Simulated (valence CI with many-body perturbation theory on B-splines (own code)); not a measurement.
**Rg XLVI: key properties**

Method: configuration interaction combined with many-body perturbation theory (CI+MBPT): six valence electrons over a frozen Dirac-Fock core [Kr] 4d10 4f14, a basis of 9 s, 9 p, 8 d, 6 f, 3 g, 1 h functions for each j, with the one-electron correlation potential Σ1, the two-electron term Σ2, the three-electron term Σ3, Breit, model QED; selected CI, second order for the rest, scaled by the run's own slope (own B-spline code, finite nucleus).

No measured spectrum was set against this ion. As an estimate, large intervals hold to a few tenths of a per cent, small ones and those within an open d or f shell to about a per cent. The list stops below the first excitations out of the core. The start configuration was taken from a lighter ion of the sequence.

Levels are named by their leading jj configuration (3d3/2^4 stands for four electrons in 3d with j = 3/2), which in mixed levels can hold well under half, so a name can repeat and another be missing.

Rates and lifetimes use the calculated energies. Strong lines usually hold to 10 to 20 %, long lifetimes can be off by a factor of two.

(1) What is the ground level?

(2) What is the ionisation energy?

(3) Name the longest-lived excited levels whose lifetime is computed, and their main decay.

(4) What are the static dipole polarisabilities of the lowest levels?

(5) How well does LS coupling describe the low levels?

## Answers

(1) (5s^2 5p1/2^2 5p3/2^2) J=2, composition 67 % 5s2.5p4 3P + 32 % 5s2.5p4 1D, g = 1.334.

(2) 1867.1 eV.

(3) (5s^2 5p1/2^2 5p3/2 5d3/2) J=0 at 167.02 eV lives 12.7 s, mostly by M2 to (5s^2 5p1/2^2 5p3/2^2) J=2; (5s^2 5p1/2^2 5p3/2^2) J=0 at 7.70 eV lives 173 ms, mostly by E2 to (5s^2 5p1/2^2 5p3/2^2) J=2; (5s^2 5p1/2^2 5p3/2 5d5/2) J=4 at 207.44 eV lives 2.61 μs, mostly by M1 to (5s^2 5p1/2^2 5p3/2 5d3/2) J=3.

(4) (5s^2 5p1/2^2 5p3/2^2) J=2 0.0476; (5s^2 5p1/2^2 5p3/2^2) J=0 0.0475 bohr³, of which the core gives 0.00832.

(5) Among the lowest 14 levels the leading LS term, summed over configurations, holds 52 % on average. For single configurations the figures are 51 % in LS and 99 % in jj coupling. Terms mix most in the J = 3 level at 168.28 eV, where the leading one holds 28 %.

The calculation behind this took 7.7 min of wall time on one thread of Intel Xeon at 2.3 GHz. The host was shared with other jobs.
